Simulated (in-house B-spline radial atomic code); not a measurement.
RPA and G0W0 for Ra2+, [Xe] 4f14 5d10 6s2 6p6, as one setting changes: the share of exact exchange in the PBE hybrid start. A dash marks a level of low quasi-particle weight. Computed with an all-electron radial atomic-structure program (B-spline basis): all electrons, scalar-relativistic (spin-free one-electron X2C), finite nucleus, each spin shell either full or empty, empty states to l = 9 with an (l + 1/2)⁻⁴ tail; G0W0 by contour deformation at full frequency.

Without the two-electron picture change, the correlation of inner shells comes somewhat too large for so heavy an element.

Spin-orbit coupling, left out, splits p levels strongly here.

| share of exact exchange in the PBE hybrid start | mean-field level (eV) | G0W0 level (eV) | RPA correlation (Eh) |
| --- | --- | --- | --- |
| 0 | -28.730 | 6p -34.07 | -7.7827 |
| 0.1 | -29.334 | 6p -34.12 | -7.7301 |
| 0.2 | -29.940 | 6p -34.16 | -7.679 |
| 0.3 | -30.55 | 6p -34.20 | -7.6292 |
| 0.4 | ? | ? | ? |
| 0.5 | ? | ? | ? |
| 0.6 | -32.38 | 6p -34.27 | -7.4871 |
| 0.7 | -32.99 | 6p -34.29 | -7.442 |
| 0.8 | -33.60 | 6p -34.30 | -7.3978 |
| 0.9 | -34.21 | 6p -34.31 | -7.3546 |
| 1 | -34.83 | 6p -34.32 | -7.3122 |

**Question.** What belongs in the row for 0.5?

**Answer.** mean-field level (eV): -31.76; G0W0 level (eV): 6p -34.25; RPA correlation (Eh): -7.5334.

**Question.** What belongs in the row for 0.4?

**Answer.** mean-field level (eV): -31.16; G0W0 level (eV): 6p -34.22; RPA correlation (Eh): -7.5807.

**Question.** At what share of exact exchange does G0W0 leave the highest level unchanged?

**Answer.** Near 0.92, where the shift changes sign (-0.098 eV at 0.9, +0.506 eV at 1).

Timing: 5 timed runs behind this took 6.1 to 6.3 s of wall time each (median 6.2 s), on one thread (processor not recorded).
